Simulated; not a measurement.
Trial structure: Al(Me)Cl (intended: SMILES [CH3][Al][Cl]), torsions set: Cl6-Al1-C2-H3 = 120 deg.

```xyz
6

Al     0.7432    -0.6191     0.9931
C     -0.0409     0.5685    -0.4452
H     -0.2552     1.5770    -0.0758
H     -0.9831     0.1664    -0.8291
H      0.6402     0.6712    -1.2941
Cl    -0.1040    -2.3639     1.6512
```
Charge 0, spin multiplicity 2.

Describe the outcome of relaxing it with PBE0/def2-TZVP, unrestricted as run.

After 6 energy evaluations the energy has fallen by 2.09 kcal/mol and the intended bonds are there. The end point (Cs): first-order saddle, 56i cm⁻¹. The set torsions now read 121°. The lowest imaginary mode moves mainly H5, H3, H4. The symmetry of the start probably held the run here.
Displaced along the imaginary mode, the structure relaxes by a further 0.19 kcal/mol and now the bonds are those of the previous point (now against before: another conformation, Cl–Al–C–H torsions 59/180° against 0/121°). The end point (Cs): minimum. The set torsions now read 59°.

Final geometry:
```xyz
6

Al     0.9214    -0.8151     0.6220
C     -0.0134     0.5272    -0.4649
H     -0.5627     1.2027     0.1987
H     -0.7418     0.0214    -1.1065
H      0.6622     1.1141    -1.0886
Cl    -0.2929    -2.0221     1.8774
```

At the end point <S²> = 0.75. Bonds are judged by distance (1.2 times the sum of covalent radii, 1.32 for bridging hydrogen, 1.5 where pieces are held stiffly; atoms across a flat four-ring of two O, N, S or halogen bridges, and doubly bridged s-block atoms, are not joined).
